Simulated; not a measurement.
Molecule: PdH, net charge 0, doublet state. SMILES: [PdH]
Geometry: optimised at B3LYP-D3(BJ)/def2-TZVP.

Wanted: vertical electron affinity (to the singlet state of charge -1; a negative value means that the extra electron is unbound and the number depends on the basis; each state is the SCF solution reached for its spin; for the singlet the Hartree-Fock reference is unstable and T1 is 0.034; for the doublet T1 is 0.049), in eV. Frozen core in correlated methods unless marked; unrestricted references for open shells; no spin-orbit coupling. The frozen core is the preceding noble-gas configuration, with the filled d and f shells of earlier blocks. Past Kr the def2 sets carry scalar-relativistic core potentials. Anions need diffuse functions: plain sets have none, and the def2-D sets add few, on some elements no p functions. CBS marks a two-point X^-3 extrapolation of the correlation energy; Hartree-Fock from the larger set.

```json
[
 {"level": "SVWN5/def2-TZVPD", "program": "unnamed code", "vertical electron affinity (eV)": "(withheld)"},
 {"level": "r2SCAN/def2-TZVPD", "program": "unnamed code", "vertical electron affinity (eV)": "1.11"},
 {"level": "B3LYP/def2-TZVPD", "program": "unnamed code", "vertical electron affinity (eV)": "(withheld)"},
 {"level": "PBE0/def2-TZVPD", "program": "unnamed code", "vertical electron affinity (eV)": "0.98"},
 {"level": "CAM-B3LYP/def2-TZVPD", "program": "unnamed code", "vertical electron affinity (eV)": "1.00"},
 {"level": "wB97X-V/def2-TZVPD", "program": "unnamed code", "vertical electron affinity (eV)": "0.80"},
 {"level": "wB97X/def2-TZVPD", "program": "unnamed code", "vertical electron affinity (eV)": "(withheld)"},
 {"level": "CCSD/def2-SVPD", "program": "unnamed code", "vertical electron affinity (eV)": "0.65"},
 {"level": "CCSD/def2-TZVPPD", "program": "unnamed code", "vertical electron affinity (eV)": "0.75"},
 {"level": "CCSD/def2-QZVPPD", "program": "unnamed code", "vertical electron affinity (eV)": "0.93"},
 {"level": "CCSD/CBS(def2-TZVPPD,def2-QZVPPD)", "program": "unnamed code", "vertical electron affinity (eV)": "1.00"},
 {"level": "CCSD(T)/def2-SVPD", "program": "unnamed code", "vertical electron affinity (eV)": "(withheld)"},
 {"level": "CCSD(T)/def2-TZVPPD", "program": "unnamed code", "vertical electron affinity (eV)": "0.98"},
 {"level": "CCSD(T)/CBS(def2-TZVPPD,def2-QZVPPD)", "program": "unnamed code", "vertical electron affinity (eV)": "1.33"}
]
```

### Question
Some entries are withheld; supply them.

### Answer

- SVWN5/def2-TZVPD, vertical electron affinity (eV): 1.54
- B3LYP/def2-TZVPD, vertical electron affinity (eV): 1.17
- wB97X/def2-TZVPD, vertical electron affinity (eV): 0.97
- CCSD(T)/def2-SVPD, vertical electron affinity (eV): 0.85
